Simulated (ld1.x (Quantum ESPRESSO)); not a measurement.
Building the TM potential for Pa (Z = 91) (PBE, fully relativistic).

- Element: Pa (Z = 91)
- Generator: ld1.x (Quantum ESPRESSO) 7.5
- Type: norm-conserving Troullier–Martins (Kleinman–Bylander form)
- Functional: PBE
- Relativity: fully relativistic
- Frozen core: [Xe] 4f14 5d10
- Valence charge: 13
- Reference configuration: 5f2 6s2 6p6 6d1 7s2 7p0
- Partial waves: 6s (bound): rc 2.35 bohr; 6p (bound): rc 2.30 bohr; 6d (bound): rc 4.15 bohr; 5f (bound): rc 1.95 bohr
- Local potential: all-electron potential smoothed inside 1.60 bohr (lloc = -1)
- Core correction: none

Open shells are filled in proportion to 2j + 1 (rel_dist='average').

Occupied shells without a wave of their own: 7s. They enter only through the test configuration that unscreens the potential.

Question: Is a potential produced?

Answer: No. ld1.x (Quantum ESPRESSO) 7.5 stopped with "run_pseudo: Errors in PS-KS equation": the pseudo-atom solver did not find the valence states with the expected number of nodes, which is the usual sign of a ghost state. Before that it printed "Warning: n=2, l=0 expected 1 nodes, found 2".

Time and hardware: the run behind this lasted 1.1 s of wall time on one thread (processor not recorded).
